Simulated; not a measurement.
Reactions of `BC(C)C=O`.

Isolated molecules relaxed with PBE0-D4/def2-TZVP; ΔE leaves out vibrations. CCSD(T)/CBS adds triple-zeta CCSD(T) − MP2 to the extrapolated MP2 energy (def2 sets, frozen cores). This one scheme is used for every species. DFT in def2-TZVPP. B3LYP here is the variant with VWN-RPA as its local correlation; programs differ in this. For Ge, Sc outer-core shells are correlated without core-valence functions, which leaves a few kJ/mol of doubt a bond. Scalar relativity is left out up to krypton. One conformer a species, not always the lowest.

| reaction | PBE0-D4 (kcal/mol) | B3LYP-D4 (kcal/mol) | ωB97X-V (kcal/mol) |
| --- | --- | --- | --- |
| `BC(C)C=O` → `B/C(O)=C/C` | 0.3 | -3.1 | 1.1 |
| `BC(C)C=O` + HCl → `CC(Cl)C=O` + BH₃ | 19.0 | 14.4 | 15.2 |
| `BC(C)C=O` + H₂ → `CCC=O` + BH₃ | 0.6 | -3.7 | -3.0 |
| `BC(C)C=O` → `CC1CB1O` | -28.9 | -27.5 | -27.8 |
| `BC(C)C=O` + `Cl[CH2][GeH3]` → `B[CH2][GeH3]` + `CC(Cl)C=O` | -7.0 | -9.9 | -8.6 |
| `BC(C)C=O` + `[ZnH2]` → `B[CH](C)[ZnH]` + `C=O` | -5.2 | -7.6 | -5.0 |
| `BC(C)C=O` + H₂ → `BCC=O` + CH₄ | -16.1 | -19.7 | -18.0 |
| `BC(C)C=O` → `BCC1CO1` | 21.9 | 22.5 | 19.9 |
| `BC(C)C=O` + `[OH][GeH3]` → `B[O][GeH3]` + `CCC=O` | -31.2 | -36.4 | -34.3 |
| `BC(C)C=O` + `[OH][Sc]([OH])[Cl]` → `C[O][Sc]([OH])[Cl]` + `BCC=O` | 11.4 | 6.9 | 9.2 |

**Question.** Give the CCSD(T)/CBS values in the same order. (Estimate.)

**Answer.** Computed: -1.4, 15.4, -2.7, -28.3, -9.6, -8.9, -17.7, 21.7, -34.4, 10.1 kcal/mol.

Largest T1 diagnostic: 0.016, for `[ZnH2]`.

Wall times of runs on species here (2 to 12 atoms): PBE0-D4/def2-TZVPP single point (20 runs), 0.05 to 4.4 s each; wB97X-V/def2-TZVPP single point (20 runs), 0.15 to 11 s each; PBE0-D4/def2-TZVP relaxation (20 runs), 0.15 to 96 s each; PBE0-D4/def2-TZVP vibrational analysis (17 runs), 0.15 s to 3.1 min each. They ran on 2 to 4 threads of various Arm Neoverse and Intel Xeon processors (where recorded). Some hosts were shared, so the times are rough. The program was a development build.
